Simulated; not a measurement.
Input and output for Ru(C5H4COMe)2 (C₁₄H₁₄O₂Ru).

```yaml
crystal:
  periodic: [false, false, false]
  atoms:
    - {symbol: Ru, position_ang: [0.018345, -0.004230, 0.000496]}
    - {symbol: C, position_ang: [-0.568591, -0.955834, 1.853548]}
    - {symbol: C, position_ang: [-1.337204, -2.232246, 1.826238]}
    - {symbol: C, position_ang: [-0.531190, -3.519047, 1.780200]}
    - {symbol: O, position_ang: [-2.563260, -2.230368, 1.840266]}
    - {symbol: C, position_ang: [-1.181866, 0.354516, 1.782304]}
    - {symbol: C, position_ang: [-0.132526, 1.331031, 1.730745]}
    - {symbol: C, position_ang: [1.134334, 0.641099, 1.767821]}
    - {symbol: C, position_ang: [0.872487, -0.771499, 1.840477]}
    - {symbol: H, position_ang: [-1.218515, -4.378825, 1.687144]}
    - {symbol: H, position_ang: [0.178345, -3.507511, 0.927800]}
    - {symbol: H, position_ang: [0.073119, -3.630052, 2.704764]}
    - {symbol: H, position_ang: [-2.262699, 0.535093, 1.774217]}
    - {symbol: H, position_ang: [-0.271089, 2.417434, 1.661263]}
    - {symbol: H, position_ang: [2.125050, 1.112212, 1.758995]}
    - {symbol: H, position_ang: [1.628164, -1.563208, 1.905567]}
    - {symbol: C, position_ang: [-0.058574, 1.108267, -1.854380]}
    - {symbol: C, position_ang: [-0.155569, 2.595109, -1.830044]}
    - {symbol: C, position_ang: [1.151055, 3.368367, -1.781028]}
    - {symbol: O, position_ang: [-1.245634, 3.156227, -1.847863]}
    - {symbol: C, position_ang: [-1.205243, 0.225793, -1.786627]}
    - {symbol: C, position_ang: [-0.721525, -1.123400, -1.731363]}
    - {symbol: C, position_ang: [0.720822, -1.092094, -1.762532]}
    - {symbol: C, position_ang: [1.136985, 0.282975, -1.835277]}
    - {symbol: H, position_ang: [0.934873, 4.447983, -1.691653]}
    - {symbol: H, position_ang: [1.772715, 3.034629, -0.925251]}
    - {symbol: H, position_ang: [1.742518, 3.186969, -2.702760]}
    - {symbol: H, position_ang: [-2.248370, 0.561572, -1.783322]}
    - {symbol: H, position_ang: [-1.343654, -2.024868, -1.663380]}
    - {symbol: H, position_ang: [1.384667, -1.965422, -1.749871]}
    - {symbol: H, position_ang: [2.172051, 0.639307, -1.896502]}
basis:
  gaussian: {orbitals: def2-TZVP, fitting: {mean_field: def2-universal-jkfit}}
hamiltonian: {xc: {name: PBEsol}, dispersion: d4}
scf: {omitted_lower_state_checks: [starts]}
```

```sh
$ dft run in.yaml --threads 2 --pin off --events-out ev --progress --plain --max-ram 22528MiB --backend cuda --devices 0, --max-vram 18GiB
```

Shortened log:

```
Functional definition: PBEsol
1711 factors; integrals over basis functions are off by at most 1.0e0 eV
mean field evaluation 1: about -21293.4895 eV, gradient 1.3e2 eV
mean field evaluation 2: about -21226.0922 eV, gradient 2.1e2 eV
mean field evaluation 4: about -21326.3589 eV, gradient 4.6e1 eV
mean field evaluation 8: about -21330.3504 eV, gradient 6.5e-1 eV
mean field evaluation 16: about -21330.3559 eV, gradient 9.6e-4 eV
mean field -21330.35591613 eV, -783.8761216832 hartree, gradient 4.9e-5 eV, S^2 0.000000; 0 other end points of the search recorded, 0 dependent functions left out
reference -21330.35598410 eV, -783.8761241810 hartree; 65, 65 occupied and 555, 555 virtual orbitals, 1711 factors
Total energy: -21330.81759657 eV, -783.8930881266 hartree
Checks for a lower state left out: starts
```

Run time 4.2 s (2 threads of AMD EPYC 7R13 on a shared host and a share (18 GiB) of an NVIDIA H100 80GB HBM3), peak host memory 1.1 GiB.

In the def2 sets Ru takes a core potential; there is no spin–orbit coupling.
